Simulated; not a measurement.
Reactions of CH$_{5}$Cl$_{2}$GeN, SMILES `[CH3][Ge]([NH2])([Cl])[Cl]`.

Computed with an electronic-structure code on PBE0-D4/def2-TZVP structures; ΔE is electronic, products minus reactants. CCSD(T)/CBS adds triple-zeta CCSD(T) − MP2 to the extrapolated MP2 energy (def2 sets, frozen cores). This one scheme is used for every species. Elements past krypton have def2 core potentials. For Br, Ge, Sn outer-core shells are correlated without core-valence functions, which leaves a few kJ/mol of doubt a bond. Scalar relativity is left out up to krypton. One conformer a species, not always the lowest.

Question: Order these by ΔE at CCSD(T)/CBS, lowest first. (An estimate is asked.)
A. `[CH3][Ge]([NH2])([Cl])[Cl]` + H–F → `[CH3][Ge]([NH2])([F])[Cl]` + HCl
B. `[CH3][Ge]([NH2])([Cl])[Cl]` + `[F][Sn][Br]` → `[CH3][Ge]([NH2])([F])[Cl]` + `[Cl][Sn][Br]`
C. `[CH3][Ge]([NH2])([Cl])[Cl]` + H₂ → `[CH3][GeH]([Cl])[Cl]` + NH₃
D. `[CH3][Ge]([NH2])([Cl])[Cl]` → Cl₂ + `[CH3][Ge][NH2]`
E. `[CH3][Ge]([NH2])([Cl])[Cl]` + H₂O → `[CH3][Ge]([NH2])([OH])[Cl]` + HCl
F. `[CH3][Ge]([NH2])([Cl])[Cl]` → `[Cl][Ge][Cl]` + CH₃NH₂
G. `[CH3][Ge]([NH2])([Cl])[Cl]` + H₂S → `[CH3][Ge]([SH])([Cl])[Cl]` + NH₃
H. `[CH3][Ge]([NH2])([Cl])[Cl]` + H₂ → `[CH3][GeH]([NH2])[Cl]` + HCl

Answer: G (-0.38 eV), B (-0.29 eV), C (-0.05 eV), A (+0.03 eV), E (+0.31 eV), H (+0.57 eV), F (+1.56 eV), D (+4.39 eV).

Largest T1 diagnostic: 0.014, for `[F][Sn][Br]`.

Wall-clock times of runs on species here (2 to 11 atoms): PBE0-D4/def2-TZVP relaxation (18 runs), 0.15 s to 1.7 min each on 2 to 4 threads, plus one NVIDIA H100 GPU for one of the runs; PBE0-D4/def2-TZVP vibrational analysis (17 runs), 0.15 s to 5 min each on 2 to 4 threads. They ran on various AMD EPYC, Arm Neoverse and Intel Xeon processors (where recorded). Some hosts and some GPUs were shared with other jobs. The program was a development build.
